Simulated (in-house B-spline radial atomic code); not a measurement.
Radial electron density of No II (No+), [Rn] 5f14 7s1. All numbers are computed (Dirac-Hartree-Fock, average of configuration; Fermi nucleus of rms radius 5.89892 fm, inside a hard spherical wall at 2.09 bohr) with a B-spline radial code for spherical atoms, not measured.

Columns: r (bohr), 4πr²n(r) (electrons per bohr), bar.

```
0.000196    4.749 #
0.000239    6.363 #
0.000291    8.424 ##
0.000354    11.04 ##
0.000432    14.43 ###
0.000526    18.66 ####
0.000641    23.98 #####
 0.00078    30.55 #######
0.000951    38.68 ########
 0.00116    48.58 ###########
 0.00141    60.13 #############
 0.00172    73.83 ################
 0.00209    88.99 ###################
 0.00255    105.9 #######################
 0.00311    123.3 ###########################
 0.00378    139.8 ###############################
 0.00461    154.4 ##################################
 0.00561    164.7 ####################################
 0.00684    169.3 #####################################
 0.00833    167.4 #####################################
  0.0101    160.4 ###################################
  0.0124      151 #################################
  0.0151    145.7 ################################
  0.0183    149.4 #################################
  0.0223    164.4 ####################################
  0.0272    185.6 #########################################
  0.0332    200.9 ############################################
  0.0404    199.2 ############################################
  0.0492    181.7 ########################################
  0.0599      166 ####################################
   0.073    171.7 ######################################
  0.0889    193.7 ##########################################
   0.108    200.3 ############################################
   0.132    171.9 ######################################
   0.161    137.6 ##############################
   0.196    136.6 ##############################
   0.238    152.1 #################################
   0.291    137.1 ##############################
   0.354    92.71 ####################
   0.431    61.19 #############
   0.525     55.5 ############
    0.64    53.59 ############
   0.779    44.71 ##########
   0.949    34.35 ########
    1.16     25.3 ######
    1.41       17 ####
    1.72    7.077 ##
    2.07  0.02585
```

On this grid the curve has 4 maxima, near 0.00684, 0.0332, 0.108, 0.238 bohr.

The 5f7/2 radial function P(r) = rR(r), positive near the nucleus, with its small component Q(r) (sign convention: Q ≈ (P' + κP/r)/2c):

| r (bohr) | P | Q |
| --- | --- | --- |
| 0.0183 | 0.001988 | -0.0001746 |
| 0.0272 | 0.007681 | -0.0006588 |
| 0.0404 | 0.027 | -0.002245 |
| 0.0599 | 0.08289 | -0.006639 |
| 0.0889 | 0.2125 | -0.01631 |
| 0.132 | 0.4207 | -0.03096 |
| 0.196 | 0.5635 | -0.04126 |
| 0.291 | 0.3368 | -0.03225 |
| 0.431 | -0.3414 | -0.00526 |
| 0.64 | -0.9841 | 0.01678 |
| 0.949 | -1.059 | 0.01827 |
| 1.41 | -0.6849 | 0.01045 |
| 2.07 | -0.02142 | 0.004059 |

Time and hardware: the calculation behind this took 0.8 s (wall time) on one thread (processor not recorded).
